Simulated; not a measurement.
B(H)3(HNMe2) (C2H10BN), SMILES B.CNC (of its parts, which are bonded in the computed structure), neutral, multiplicity 1.

Geometry: PBE-D3(BJ)/def2-SVP. The isomer is the one that the SMILES or the coordinates give; other isomers of the formula were not compared.

Two levels are set side by side: PBE/def2-TZVPD and CAM-B3LYP/def2-TZVPD. Energy differences of separate SCF runs at the same geometry; the states with an electron removed or added have multiplicity 2 and 2. Differences are taken from unrounded values.

| quantity | CAM-B3LYP | PBE | PBE minus CAM-B3LYP |
|---|---|---|---|
| vertical ionisation energy (eV) | 10.26 | 9.92 | -0.34 |
| vertical singlet–triplet gap (eV) | 7.10 | 6.49 | -0.61 |
